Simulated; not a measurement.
All-electron atom: As3+ in [Ar] 3d8 4s2 5s2 (not the ground configuration). Method: scalar-relativistic Kohn-Sham, PBE, spin-polarised, spherical densities, finite nucleus; open shells are filled with parallel spins first; Fermi nuclear charge, rms radius 4.0968 fm; computed with a radial shooting solver on a logarithmic mesh with Libxc functionals.

Local quantities along the radius. ELF = 1/(1 + alpha^2) is the electron localisation function; alpha = (tau - tau_W)/tau_unif compares the Pauli kinetic energy density with that of the uniform gas (summed over spins); 4 pi r^2 rho is in e/bohr; s = |grad rho|/(2 (3 pi^2)^(1/3) rho^(4/3)) is the reduced gradient; -r V(r) is the screened charge that the Kohn-Sham potential of spin up presents (atomic units). tau is taken from the large components.

r (bohr)    ELF     alpha  4 pi r^2 rho       s  -r V(r)
0.00175   1.000   0.01862         1.020  0.5408    32.81
0.002315  1.000   0.01888         1.692  0.5053    32.73
0.003064  1.000   0.01965         2.774  0.4814    32.63
0.004054  1.000   0.02107         4.474  0.4674    32.49
0.005363  0.999   0.02343         7.065  0.4621    32.32
0.007097  0.999   0.02722         10.85  0.4654    32.08
0.00939   0.999   0.03345         16.07  0.4779    31.77
0.01242   0.998   0.04416         22.67  0.5009    31.37
0.01644   0.996   0.06390         30.02  0.5372    30.86
0.02175   0.989    0.1039         36.66  0.5900    30.20
0.02878   0.964    0.1941         40.45  0.6609    29.38
0.03808   0.852    0.4168         39.81  0.7372    28.36
0.05038   0.537    0.9292         35.78  0.7528    27.12
0.0672    0.297     1.537         33.07  0.5712    25.59
0.08891   0.396     1.234         36.92  0.3281    23.89
0.1176    0.685    0.6784         45.13  0.3087    21.98
0.1557    0.800    0.4999         47.22  0.4493    19.83
0.2059    0.642    0.7461         37.11  0.6362    17.49
0.2725    0.256     1.706         25.42  0.5814    15.03
0.3605    0.369     1.307         25.35  0.2295    12.63
0.477     0.725    0.6163         29.74  0.2984    10.33
0.6312    0.761    0.5598         24.26  0.5405    8.298
0.8351    0.521    0.9585         12.61  0.8521    6.754
1.105     0.227     1.845         5.319   1.015    5.694
1.462     0.317     1.467         2.580   1.117    5.017
1.95      0.050     4.338         1.049   1.529    4.439
2.58      0.069     3.661        0.8021  0.2661    4.115
3.414     0.943    0.2461        0.8928  0.8110    3.989
4.517     0.999   0.02929        0.3660   2.303    3.606
5.977     1.000  0.006065       0.04592   6.797    3.434
7.908     1.000  0.001867      0.001389   29.44    3.167

On this mesh the ELF has minima near r = 0.067, 0.31, 1.1, 2.2 bohr, which separate the shells, and maxima near 0.16 (0.80), 0.55 (0.78), 1.5 (0.32).

The run behind this needed 0.23 s of wall time on one thread (processor not recorded).
